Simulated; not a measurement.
`NCOC[SiH3]` + H–F → `FCOC[SiH3]` + NH₃  (substitution at a C–N bond)

Program: an electronic-structure code. Geometries: PBE0-D4/def2-TZVP. ΔE: electronic, gas phase. CCSD(T)/CBS is the MP2 limit (def2-TZVPP, def2-QZVPP) plus CCSD(T) − MP2 in def2-TZVPP, frozen cores. This one scheme is used for every species. DFT in def2-TZVPP. B3LYP here is the variant with VWN-RPA as its local correlation; programs differ in this. One conformer a species, not always the lowest.

`NCOC[SiH3]`:

```xyz
14

N     0.736    1.830    0.976
C     0.149    0.638    1.521
O    -0.575   -0.083    0.556
C     0.232   -0.594   -0.486
Si   -0.884   -1.387   -1.779
H     0.108    2.620    0.993
H     1.605    2.079    1.421
H     0.958    0.014    1.926
H    -0.580    0.825    2.317
H     0.945   -1.338   -0.094
H     0.826    0.207   -0.945
H    -1.802   -0.376   -2.365
H    -0.028   -1.949   -2.859
H    -1.688   -2.486   -1.183
```

H–F:

Cartesian coordinates in Å:
```
F 0.237 -0.394 -0.021
H -0.237 0.394 0.021
```

`FCOC[SiH3]`:

Z-matrix (Å, degrees):
```
C
O 1 1.359
F 1 1.388 2 111.0
H 1 1.099 2 112.5 3 -118.7
H 1 1.091 2 107.8 3 117.4
C 2 1.426 1 115.0 3 73.2
Si 6 1.904 2 116.4 1 -69.8
H 6 1.093 2 105.4 1 170.8
H 6 1.100 2 109.8 1 56.3
H 7 1.490 6 105.7 2 -162.5
H 7 1.483 6 112.5 2 79.4
H 7 1.483 6 110.3 2 -44.5
```

NH₃:

Cartesian coordinates in Å:
```
N 0.205 -0.092 -0.170
H -0.372 -0.852 0.168
H 0.575 0.384 0.644
H -0.408 0.560 -0.642
```

```
             level  ΔE (kcal/mol)  difference from CCSD(T)/CBS
            PBE-D4           -1.1                         -2.0
         r2SCAN-D4           -2.3                         -3.2
           PBE0-D4           -0.1                         -1.0
          B3LYP-D4           -1.6                         -2.5
           ωB97X-V           -1.7                         -2.6
           ωB97M-V           -1.4                         -2.3
            B2PLYP           -1.2                         -2.1
               PBE           -1.6                         -2.5
            r2SCAN           -2.5                         -3.4
              PBE0           -0.5                         -1.4
             B3LYP           -2.3                         -3.2
     HF/def2-TZVPP           -2.8                         -3.7
    MP2/def2-TZVPP            1.7                          0.8
SCS-MP2/def2-TZVPP            0.3                         -0.6
   CCSD/def2-TZVPP           -0.1                         -1.0
CCSD(T)/def2-TZVPP            0.0                         -0.9
     HF/def2-QZVPP           -2.7                         -3.6
    MP2/def2-QZVPP            2.2                          1.3
SCS-MP2/def2-QZVPP            0.9                          0.0
      HF/CBS(def2)           -2.7                         -3.6
     MP2/CBS(def2)            2.6                          1.7
    CCSD/CBS(def2)            0.8                         -0.1
       CCSD(T)/CBS            0.9                            0
```

Largest T1 diagnostic among the species: 0.012.

In def2-TZVPP, CCSD(T) changes the Hartree–Fock value by +2.8 kcal/mol (the triples alone add +0.1 kcal/mol) and MP2 changes it by +4.5 kcal/mol. From PBE to PBE0 (25 % exact exchange), in def2-TZVPP and without D4, ΔE moves by +1.0 kcal/mol.

CCSD(T)/CBS has its own doubt, a few kJ/mol and more with outer-core shells, so smaller differences from it don't rank the levels.

Wall-clock times of runs on species here (2 to 14 atoms): B97M-V/def2-TZVPP single point (2 runs), 0.45 to 1.2 s each on 2 threads; PBE-D4/def2-TZVPP single point (4 runs), 0.2 to 2.9 s each on 2 to 4 threads; r2SCAN-D4/def2-TZVPP single point (4 runs), 0.5 to 6 s each on 2 to 4 threads; CCSD(T)/def2-QZVPP single point (2 runs), 0.75 to 10 s each on 2 threads; PBE0-D4/def2-TZVP relaxation (4 runs), 0.76 to 38 s each on 2 to 4 threads; CCSD(T)/def2-TZVPP single point (4 runs), 0.25 s to 5.1 min each on 2 to 4 threads. They ran on various AMD EPYC and Arm Neoverse processors (where recorded). Some hosts were shared with other jobs. The program was a development build.
